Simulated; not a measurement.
Series: paddlewheels M2(formate)4. Gas-phase values, no solvent. Each species was relaxed from one start; no search for lower structures was made at this level. Multiplicities of some members were assumed. In the def2 sets, heavy atoms carry core potentials.

The dipole moment from two functionals at the same geometries (r2SCAN-D4/def2-SVP), both: PBE-D3(BJ)/def2-TZVP and r2SCAN-D4/def2-TZVP.

| species | r2SCAN-D4/def2-TZVP (D) |
|---|---|
| MoMo, multiplicity 1 (Mo2(HCO2)4) | 0.00 |
| WW, multiplicity 1 (W2(HCO2)4) | 0.00 |
| MoW, multiplicity 1 (MoW(HCO2)4) | 0.23 |
| RhRh, multiplicity 1 (Rh2(HCO2)4) | 0.00 |
| CuCu, multiplicity 3 (Cu2(HCO2)4) | 0.00 |
| ZnZn, multiplicity 1 | 0.00 |

**Question.** What does PBE-D3(BJ)/def2-TZVP give for each?

**Answer.** 
- MoMo, multiplicity 1 (Mo2(HCO2)4): 0.00
- WW, multiplicity 1 (W2(HCO2)4): 0.00
- MoW, multiplicity 1 (MoW(HCO2)4): 0.21
- RhRh, multiplicity 1 (Rh2(HCO2)4): 0.00
- CuCu, multiplicity 3 (Cu2(HCO2)4): 0.00
- ZnZn, multiplicity 1: 0.00
Over these rows, drawn at random from the members with no instability flagged (it was tested for open shells, ions and some series alone), only MoW compares the functionals: PBE minus r2SCAN-D4 is -0.02 D. The five species with two like metal atoms have no dipole by symmetry, whichever functional is used.
